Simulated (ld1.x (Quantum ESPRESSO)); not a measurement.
Building the TM potential for Md (Z = 101) (BP86, fully relativistic).

ld1.x (Quantum ESPRESSO) 7.5 input, shortened:

```
&input
   title='Md', zed=101., rel=2, dft='BP', iswitch=3,
   config='[Rn] 5f13 6d0 7s1 7p1', rel_dist='average'
 /
 &inputp
   pseudotype=2, tm=.true., lloc=1,
   nlcc=.true., new_core_ps=.true., rcore=0.60
 /
4
6S  1  0   2.00   0.00  1.95  1.95  0.0
6D  3  2   0.00   0.00  3.25  3.25  0.0
5F  4  3  13.00   0.00  1.15  1.15  0.0
6P  2  1   6.00   0.00  2.20  2.20  0.0
 &test
   configts(1)='5f13 6s2 6p6 6d0 7s1 7p1'
 /
```

Open shells are filled in proportion to 2j + 1 (rel_dist='average').

Occupied shells without a wave of their own: 7p, 7s. They enter only through the test configuration that unscreens the potential, and ld1.x also counts them in the model core charge.

All-electron outer shells of the reference configuration (BP86, scalar-relativistic, ld1.x):

```csv
shell,level (eV),outermost node (bohr),outermost maximum (bohr)
5p,-294.33,0.35,0.60
5d,-143.61,0.37,0.67
6s,-64.19,0.65,1.12
6p,-27.41,0.75,1.38
5f,-7.50,0.36,0.81
7s,-5.47,1.47,3.03
6d,-1.80,0.89,2.30
7p,-1.76,1.95,4.82
```

(1) Does this generation succeed?

## Answers

(1) No. ld1.x (Quantum ESPRESSO) 7.5 stopped with "run_pseudo: Errors in PS-KS equation": the pseudo-atom solver did not find the valence states with the expected number of nodes, which is the usual sign of a ghost state. Before that it printed "Warning: n=3, l=1 expected 1 nodes, found 0".

Cost: the run behind this lasted 2.8 s of wall time on one thread (processor not recorded).
